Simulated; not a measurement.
Calculated with an electronic-structure code (gas phase, PBE0-D4/def2-TZVP geometries, no zero-point term in ΔE). CCSD(T)/CBS is the MP2 limit (def2-TZVPP, def2-QZVPP) plus CCSD(T) − MP2 in def2-TZVPP, frozen cores. This one scheme is used for every species. One conformer a species, not always the lowest.

`[AlH2][NH]CS` + NH₃ → `NC[NH][AlH2]` + H₂S  (substitution at a C–S bond)

| species | CCSD(T)/CBS(def2) energy (Eh) |
| --- | --- |
| `[AlH2][NH]CS` | -736.16434 |
| NH₃ | -56.50880 |
| `NC[NH][AlH2]` | -393.69438 |
| H₂S | -398.97279 |

Problem. Work out ΔE.

Solution. ΔE = (-393.69438) + (-398.97279) − (-736.16434) − (-56.50880) = 0.00597 Eh = +15.7 kJ/mol.

Problem. What do rigid-rotor, harmonic-oscillator terms from PBE0-D4/def2-TZVP frequencies (298.15 K, 1 bar) make of the CCSD(T)/CBS value? (An estimate is asked.)

Solution. The calculation gave: ΔZPE = -3.0 kJ/mol, ΔH = +11.7 kJ/mol, ΔS = -3 J/(mol·K), ΔG = +12.6 kJ/mol.

Largest T1 diagnostic among the species: 0.012.

In def2-TZVPP, CCSD(T) changes the Hartree–Fock value by +7.1 kJ/mol (the triples alone add +2.3 kJ/mol) and MP2 changes it by +11.8 kJ/mol. The D4 term adds +3.2 kJ/mol with B3LYP and +1.7 kJ/mol with PBE0; it sums over pairs of atoms, weighted by their polarisabilities, and B3LYP, whose exchange is more repulsive, gets the larger term.

B3LYP here is the variant with VWN-RPA as its local correlation; programs differ in this.

Wall-clock times of runs on species here (3 to 11 atoms): PBE0-D4/def2-TZVPP single point (4 runs), 0.25 to 4.1 s each; PBE0-D4/def2-TZVP relaxation (4 runs), 0.6 to 32 s each; MP2/def2-QZVPP single point (2 runs), 20 to 30 s each; PBE0-D4/def2-TZVP vibrational analysis (4 runs), 2.9 s to 3.2 min each. They ran on 2 threads of various AMD EPYC and Arm Neoverse processors (where recorded). Some hosts were shared, and the program was a development build.
